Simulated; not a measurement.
The gradient vanishes at this geometry of [SO2(OH)]−.

```xyz
5

S     -0.7489     0.0000    -0.1791
O     -0.6685     0.0000     1.3615
O     -0.7443     0.0000    -1.6889
O      0.9779     0.0000    -0.2194
H      1.1837     0.0000     0.7260
```
Charge -1, spin multiplicity 1.

Problem. A frequency calculation with PBE0-D3(BJ)/def2-TZVPD, restricted follows. What does it show?

Solution. First-order saddle, 639i cm⁻¹. Modes (cm⁻¹): 639i, 485, 506, 555, 631, 807, 1040, 1219, 3743. The lowest imaginary mode moves mainly O3, O2, S1. Stepping along it and relaxing lowers the energy by 70.4 kcal/mol: the bonds are kept, in a shape that is pyramidal, angles summing to 315° (that point against this one: O–S 1.47/1.49/1.73 against 1.51/1.54/1.73 Å; sorted bond angles differing by up to 64°; H–O–S–O torsions 14/102° against 0/180°), and the point group is then C1 (minimum). The finite-difference Hessian keeps the D3 coordination weights fixed.
